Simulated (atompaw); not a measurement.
Pseudopotential generation for germanium (Ge): PAW (atompaw), LDA (PW92), scalar-relativistic.

| Property | Result |
| --- | --- |
| Element | germanium (Ge) |
| Generator | atompaw 4.2.0.5 |
| Type | PAW |
| Functional | LDA (PW92) |
| Relativity | scalar-relativistic |
| Frozen core | [Ne] 3s2 |
| Valence charge | 20 |
| Reference configuration | 3p6 3d10 4s2 4p2 |
| Partial waves | 4s (bound): rc 1.75 bohr; 4s channel at 3.15 Ry: rc 1.75 bohr; 3p (bound): rc 1.05 bohr; 4p (bound): rc 1.20 bohr; 3d (bound): rc 1.15 bohr; 3d channel at -1 Ry: rc 1.15 bohr |
| Local potential | troulliermartins scheme with l = 3 at 0 Ry, radius 1.60 bohr |
| Core correction | smooth core density matched at 1.15 bohr |
| Augmentation charge | besselshape compensation charge, radius 1.42 bohr; PAW radius 1.75 bohr; waves and projectors: custom rrkj gramschmidtortho |

Task: Does the generator finish with these settings?

Result: Yes, a potential is produced.

Task: Estimate the cutoffs (Ry, on a coarse ladder) from which the occupation-weighted sum of valence levels, in a spherical-Bessel basis at the reference potential, stays within 10 and 1 mRy of its value at 400 Ry.

Result: 120 Ry and 200 Ry.

Task: What does a ghost test show?

Result: No extra level below or beside the all-electron valence levels (s, p, d, f tested).

Task: Is the overlap operator S = 1 + Σ q|β⟩⟨β| positive definite (Bessel basis up to 400 Ry)?

Result: Yes: its lowest eigenvalue is 0.11 (p channel).

Task: Which valence shell sets the plane-wave cutoff?

Result: 4p: its level needs 140 Ry to come within 1 mRy, against 110 Ry for 3p.

Run time: the atompaw run behind this took 17 s of wall time on one thread (processor not recorded).
